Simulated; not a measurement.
The gradient vanishes at this geometry of H4Si3.

```xyz
7

Si    -0.5033     1.0002     0.0338
Si     1.2168    -0.3230     0.0879
Si    -2.5216    -0.0349    -0.2386
H     -0.1715     2.4429     0.1813
H      1.0275    -1.7855    -0.0485
H      2.6543     0.0247     0.2506
H     -1.7022    -1.3244    -0.2666
```
Charge 0, spin multiplicity 1.

A frequency calculation with PBE0/def2-TZVP, restricted follows. What does it show?

First-order saddle, 103i cm⁻¹. Harmonic wavenumbers (cm⁻¹): 103i, 111, 386, 423, 440, 465 (the lowest ones). The lowest imaginary mode moves mainly H7, H6, H5, H4. Stepping along it and relaxing lowers the energy by 11.4 kcal/mol: it rearranges (formed Si2–H7), and the point group is then Cs (minimum). Another start of this set ends 4.87 kcal/mol lower than the final point ([SiH]1=[SiH][SiH2]1; C2v).
